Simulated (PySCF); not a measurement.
CH₃N₂S, charge -1, singlet, at a GFN2-xTB geometry (a state made from the parent by changing its charge); PySCF with PBE0/def2-SVP.

PySCF was given this input:
```python
from pyscf import gto, scf, dft

mol = gto.Mole()
mol.atom = '''
    N     0.915938   -1.019820    0.875648
    C     0.032541   -0.309815    0.269274
    N    -1.306982   -0.640045    0.523383
    S     0.251260    1.008740   -0.793753
    H     1.858249   -0.677639    0.693336
    H    -1.419862   -1.594273    0.841092
    H    -1.916481   -0.389977   -0.243255
'''
mol.basis = 'def2-svp'
mol.charge = -1
mol.spin = 0
mol.verbose = 4
mol.build()

mf = dft.RKS(mol)
mf.xc = 'pbe0'
mf.diis = False
mf.max_cycle = 100
mf.kernel()
mf.analyze()
```

What the program printed (banner, timings and long lists left out):

```
PySCF version 2.14.0

[INPUT] verbose = 4
[INPUT] num. atoms = 7
[INPUT] num. electrons = 40
[INPUT] charge = -1
[INPUT] spin (= nelec alpha-beta = 2S) = 0
[INPUT] symmetry False subgroup None
[INPUT] Mole.unit = angstrom
[INPUT] Symbol           X                Y                Z      unit          X                Y                Z       unit  Magmom
[...]
nuclear repulsion = 147.668836537248
number of shells = 35
number of NR pGTOs = 129
number of NR cGTOs = 75
basis = def2-svp
ecp = {}

******** <class 'pyscf.dft.rks.RKS'> ********
method = RKS
initial guess = minao
damping factor = 0
level_shift factor = 0
DIIS disabled
SCF conv_tol = 1e-09
SCF conv_tol_grad = None
SCF max_cycles = 100
direct_scf = True
direct_scf_tol = 1e-13
XC library pyscf.dft.libxc version 7.1.2
    S. Lehtola, C. Steigemann, M. J. T. Oliveira, and M. A. L. Marques,  SoftwareX 7, 1–5 (2018)
XC functionals = pbe0
    C. Adamo and V. Barone,  J. Chem. Phys. 110, 6158 (1999)
    M. Ernzerhof and G. E. Scuseria,  J. Chem. Phys. 110, 5029 (1999)
radial grids:
    Treutler-Ahlrichs [JCP 102, 346 (1995); DOI:10.1063/1.469408] (M4) radial grids

becke partition: Becke, JCP 88, 2547 (1988); DOI:10.1063/1.454033
pruning grids: <function nwchem_prune>
grids dens level: 3
symmetrized grids: False
atomic radii adjust function: <function treutler_atomic_radii_adjust>
small_rho_cutoff = 0
Set gradient conv threshold to 3.16228e-05
Initial guess from minao.
tot grids = 90232
init E= -547.459722394495
[...]
cycle= 1 E= -547.008380397737  delta_E= 0.451  |g|= 0.563  |ddm|= 2.91
[...]
cycle= 2 E= -546.984288267956  delta_E= 0.0241  |g|= 0.691  |ddm|= 1.57
[...]
cycle= 3 E= -546.873956423875  delta_E= 0.11  |g|= 1.01  |ddm|= 1.61
[...]
cycle= 4 E= -546.319422415347  delta_E= 0.555  |g|= 1.76  |ddm|= 2.88
[...]
cycle= 5 E= -545.10472507346  delta_E= 1.21  |g|= 2.85  |ddm|= 4.75
[...]
cycle= 6 E= -536.312781745641  delta_E= 8.79  |g|= 4.23  |ddm|= 12.4
[...]
cycle= 7 E= -484.295406797176  delta_E=   52  |g|= 10.9  |ddm|= 31.6
[...]
cycle= 8 E= -513.219810741984  delta_E= -28.9  |g|= 7.17  |ddm|= 31.9
[...]
cycle= 9 E= -470.869569508272  delta_E= 42.4  |g|= 12.6  |ddm|= 29.6
[...]
cycle= 10 E= -509.253105604647  delta_E= -38.4  |g|= 7.67  |ddm|= 30.9
[...]
cycle= 11 E= -475.193551900958  delta_E= 34.1  |g|= 12.2  |ddm|= 29.8
[...]
cycle= 12 E= -508.449874552931  delta_E= -33.3  |g|= 7.73  |ddm|= 30.1
[...]
cycle= 13 E= -476.518885687494  delta_E= 31.9  |g|= 11.8  |ddm|= 29.7
[...]
cycle= 14 E= -507.56218116043  delta_E=  -31  |g|= 7.82  |ddm|= 30.4
[...]
cycle= 15 E= -477.03028908161  delta_E= 30.5  |g|= 11.6  |ddm|= 30.1
[...]
cycle= 16 E= -506.460270849732  delta_E= -29.4  |g|= 7.79  |ddm|= 29.7
[...]
cycle= 17 E= -479.004694150377  delta_E= 27.5  |g|= 11.9  |ddm|= 28.6
[...]
cycle= 18 E= -505.801117163007  delta_E= -26.8  |g|= 7.82  |ddm|= 28.8
[...]
cycle= 19 E= -480.627978034869  delta_E= 25.2  |g|= 11.9  |ddm|= 28.4
[...]
cycle= 20 E= -505.644266061726  delta_E=  -25  |g|= 7.82  |ddm|= 28.5
[...]
cycle= 21 E= -481.140119298518  delta_E= 24.5  |g|= 11.9  |ddm|= 28.4
[...]
cycle= 22 E= -505.612386119543  delta_E= -24.5  |g|= 7.82  |ddm|= 28.4
[...]
cycle= 23 E= -481.279404794369  delta_E= 24.3  |g|= 11.8  |ddm|= 28.4
[...]
cycle= 24 E= -505.605113867524  delta_E= -24.3  |g|= 7.82  |ddm|= 28.4
[...]
cycle= 25 E= -481.316523401698  delta_E= 24.3  |g|= 11.8  |ddm|= 28.4
[...]
cycle= 26 E= -505.603310015338  delta_E= -24.3  |g|= 7.82  |ddm|= 28.4
[...]
cycle= 27 E= -481.326385083897  delta_E= 24.3  |g|= 11.8  |ddm|= 28.4
[...]
cycle= 28 E= -505.602843857083  delta_E= -24.3  |g|= 7.82  |ddm|= 28.4
[...]
cycle= 29 E= -481.329004550584  delta_E= 24.3  |g|= 11.8  |ddm|= 28.4
[...]
cycle= 30 E= -505.602721315653  delta_E= -24.3  |g|= 7.82  |ddm|= 28.4
[...]
cycle= 31 E= -481.329700420038  delta_E= 24.3  |g|= 11.8  |ddm|= 28.4
[...]
cycle= 32 E= -505.602688886839  delta_E= -24.3  |g|= 7.82  |ddm|= 28.4
[...]
cycle= 33 E= -481.329885297656  delta_E= 24.3  |g|= 11.8  |ddm|= 28.4
[...]
[...]
cycle= 62 E= -505.602677172063  delta_E= -24.3  |g|= 7.82  |ddm|= 28.4
[...]
cycle= 63 E= -481.329952191613  delta_E= 24.3  |g|= 11.8  |ddm|= 28.4
[...]
cycle= 64 E= -505.602677172066  delta_E= -24.3  |g|= 7.82  |ddm|= 28.4
[...]
cycle= 65 E= -481.329952191616  delta_E= 24.3  |g|= 11.8  |ddm|= 28.4
[...]
cycle= 66 E= -505.602677172067  delta_E= -24.3  |g|= 7.82  |ddm|= 28.4
[...]
cycle= 67 E= -481.329952191617  delta_E= 24.3  |g|= 11.8  |ddm|= 28.4
[...]
cycle= 68 E= -505.602677172067  delta_E= -24.3  |g|= 7.82  |ddm|= 28.4
[...]
cycle= 69 E= -481.329952191617  delta_E= 24.3  |g|= 11.8  |ddm|= 28.4
[...]
cycle= 70 E= -505.602677172068  delta_E= -24.3  |g|= 7.82  |ddm|= 28.4
[...]
cycle= 71 E= -481.329952191615  delta_E= 24.3  |g|= 11.8  |ddm|= 28.4
[...]
cycle= 72 E= -505.602677172067  delta_E= -24.3  |g|= 7.82  |ddm|= 28.4
[...]
cycle= 73 E= -481.329952191618  delta_E= 24.3  |g|= 11.8  |ddm|= 28.4
[...]
cycle= 74 E= -505.602677172064  delta_E= -24.3  |g|= 7.82  |ddm|= 28.4
[...]
cycle= 75 E= -481.329952191617  delta_E= 24.3  |g|= 11.8  |ddm|= 28.4
[...]
cycle= 76 E= -505.602677172065  delta_E= -24.3  |g|= 7.82  |ddm|= 28.4
[...]
cycle= 77 E= -481.329952191615  delta_E= 24.3  |g|= 11.8  |ddm|= 28.4
[...]
cycle= 78 E= -505.602677172065  delta_E= -24.3  |g|= 7.82  |ddm|= 28.4
[...]
cycle= 79 E= -481.329952191615  delta_E= 24.3  |g|= 11.8  |ddm|= 28.4
[...]
cycle= 80 E= -505.602677172068  delta_E= -24.3  |g|= 7.82  |ddm|= 28.4
[...]
cycle= 81 E= -481.329952191616  delta_E= 24.3  |g|= 11.8  |ddm|= 28.4
[...]
cycle= 82 E= -505.602677172067  delta_E= -24.3  |g|= 7.82  |ddm|= 28.4
[...]
cycle= 83 E= -481.329952191615  delta_E= 24.3  |g|= 11.8  |ddm|= 28.4
[...]
cycle= 84 E= -505.602677172068  delta_E= -24.3  |g|= 7.82  |ddm|= 28.4
[...]
cycle= 85 E= -481.329952191617  delta_E= 24.3  |g|= 11.8  |ddm|= 28.4
[...]
cycle= 86 E= -505.602677172066  delta_E= -24.3  |g|= 7.82  |ddm|= 28.4
[...]
cycle= 87 E= -481.329952191618  delta_E= 24.3  |g|= 11.8  |ddm|= 28.4
[...]
cycle= 88 E= -505.602677172069  delta_E= -24.3  |g|= 7.82  |ddm|= 28.4
[...]
cycle= 89 E= -481.329952191618  delta_E= 24.3  |g|= 11.8  |ddm|= 28.4
[...]
cycle= 90 E= -505.602677172067  delta_E= -24.3  |g|= 7.82  |ddm|= 28.4
[...]
cycle= 91 E= -481.329952191614  delta_E= 24.3  |g|= 11.8  |ddm|= 28.4
[...]
cycle= 92 E= -505.602677172065  delta_E= -24.3  |g|= 7.82  |ddm|= 28.4
[...]
cycle= 93 E= -481.329952191616  delta_E= 24.3  |g|= 11.8  |ddm|= 28.4
[...]
cycle= 94 E= -505.602677172068  delta_E= -24.3  |g|= 7.82  |ddm|= 28.4
[...]
cycle= 95 E= -481.329952191614  delta_E= 24.3  |g|= 11.8  |ddm|= 28.4
[...]
cycle= 96 E= -505.602677172066  delta_E= -24.3  |g|= 7.82  |ddm|= 28.4
[...]
cycle= 97 E= -481.32995219162  delta_E= 24.3  |g|= 11.8  |ddm|= 28.4
[...]
cycle= 98 E= -505.602677172067  delta_E= -24.3  |g|= 7.82  |ddm|= 28.4
[...]
cycle= 99 E= -481.329952191618  delta_E= 24.3  |g|= 11.8  |ddm|= 28.4
[...]
cycle= 100 E= -505.602677172066  delta_E= -24.3  |g|= 7.82  |ddm|= 28.4
SCF not converged.
SCF energy = -505.602677172066
**** SCF Summaries ****
Total Energy =                        -505.602677172066251
Nuclear Repulsion Energy =             147.668836537248040
One-electron Energy =                -1048.340863069518491
Two-electron Energy =                  395.069349360204228
Two-electron Coulomb Energy =          444.836821891248690
DFT Exchange-Correlation Energy =      -49.767472531044476
HOMO-LUMO gap [eV] =                     3.033657236701324
**** MO energy ****
[...]
 ** Mulliken pop on meta-lowdin orthogonal AOs  **
 ** Mulliken pop  **
 ** Mulliken atomic charges  **
charge of    0N =      4.98141
charge of    1C =      3.46243
charge of    2N =     -5.32232
charge of    3S =     -2.14761
charge of    4H =      0.99470
charge of    5H =     -0.92724
charge of    6H =     -2.04139

WARN: System has nonzero charge -1; the dipole moment is origin-dependent.
Location of origin: [0. 0. 0.]

Dipole moment(X, Y, Z, Debye): 105.17856, -26.89244, 26.84368
```

Convergence was not reached.
